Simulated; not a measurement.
Consider the substitution at a C–S bond: `CBSCN` + `FCS` → `NCSCF` + `CBS`.

Calculated with an electronic-structure code (gas phase, PBE0-D4/def2-TZVP geometries, no zero-point term in ΔE). CCSD(T)/CBS adds triple-zeta CCSD(T) − MP2 to the extrapolated MP2 energy (def2 sets, frozen cores). DFT in def2-TZVPP. B3LYP here is the variant with VWN-RPA as its local correlation; programs differ in this. One conformer a species, not always the lowest.

Task: Is it downhill or uphill in electronic energy at CCSD(T)/CBS, and by how much? (An estimate is asked.)

Result: Computed: Uphill: ΔE = +8.1 kJ/mol.

Task: What do these levels give: B3LYP-D4, ωB97X-V, ωB97M-V, r2SCAN, PBE0, B3LYP, HF/def2-TZVPP, MP2/def2-TZVPP, CCSD/def2-TZVPP, HF/def2-QZVPP, HF/CBS(def2), CCSD/CBS(def2)? (An estimate is asked.)

Result: The calculation gave: B3LYP-D4 10.8, ωB97X-V 7.2, ωB97M-V 7.9, r2SCAN 11.9, PBE0 10.2, B3LYP 9.7, HF/def2-TZVPP 3.6, MP2/def2-TZVPP 9.2, CCSD/def2-TZVPP 7.4, HF/def2-QZVPP 3.5, HF/CBS(def2) 3.4, CCSD/CBS(def2) 6.5 kJ/mol.

Largest T1 diagnostic among the species: 0.013.

In def2-TZVPP, CCSD(T) changes the Hartree–Fock value by +5.5 kJ/mol (the triples alone add +1.7 kJ/mol) and MP2 changes it by +5.6 kJ/mol.

Wall times of runs on species here (6 to 13 atoms): PBE0-D4/def2-TZVPP single point (4 runs), 1.4 to 2.5 s each; CCSD(T)/def2-TZVPP single point (4 runs), 14 s to 2.8 min each. They ran on 2 to 4 threads of Arm Neoverse V1 or Arm Neoverse V2 (where recorded). Some hosts were shared, so the times are rough. The program was a development build.
